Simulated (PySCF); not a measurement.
Spectrum to structure. Level of theory: PySCF 2.14.0, density-fitted response routines, TDDFT B3LYP/def2-SVPD, vertical, gas phase, core orbitals frozen in the response. Geometries: GFN2-xTB, one conformer each.

```csv
state,E (eV),f
S1,4.64,0.0006
S2,5.49,0.0089
S3,5.77,0.0031
S4,5.80,0.0016
S5,6.18,0.026
S6,6.27,0.014
S7,6.36,0.031
S8,6.55,0.0011
```

Question: Which candidate is it? All have the formula C4H8O2SSi.
A. `C=CCOC(=S)O[SiH3]`
B. `C=C[Si@@H](OC=O)SC`
C. `C1[C@@H](C=O)[C@@H](S1)O[SiH3]`

Answer: B. Its S1, at 4.64 eV, is the highest among the candidates; the nearest of the others has S1 at 4.01 eV. S1 is HOMO→LUMO (98%). Löwdin shares by element: HOMO sulfur 71%, carbon 10% or more, silicon 8%; LUMO carbon 56% or more, silicon 14%, sulfur 6% (atoms not listed hold the other 24%). At the same level the other candidates give, for their lowest levels:
- `O=C[C@@H]1CS[C@H]1O[SiH3]`: 4.01 eV (f 0.001); 4.35 eV (f 0.001); 4.80 eV (f 0.000); 5.57 eV (f 0.013); 5.81 eV (f 0.035); T1 3.58 eV; HOMO -6.54, LUMO -1.49 eV
- `C=CCOC(=S)O[SiH3]`: 3.81 eV (f 0.000); 5.07 eV (f 0.034); 5.29 eV (f 0.001); 5.76 eV (f 0.177); 5.85 eV (f 0.004); T1 3.49 eV; HOMO -6.32, LUMO -1.12 eV

Conformer computed: `[CH2:1]=[CH:2][Si@@H:3]([O:4][CH:5]=[O:6])[S:7][CH3:8]`: C1–C2–Si3–O4 80°, C2–Si3–O4–C5 -65°, Si3–O4–C5–O6 -1°, C2–Si3–S7–C8 65°.
Triplets come from the Tamm–Dancoff approximation.

Cost: 3 timed runs behind this (TDDFT B3LYP/def2-SVPD; inputs of 16 atoms) took 51 to 83 s of wall time each, on one thread of Arm Neoverse N1 or Arm Neoverse V2. The hosts were shared with other jobs.
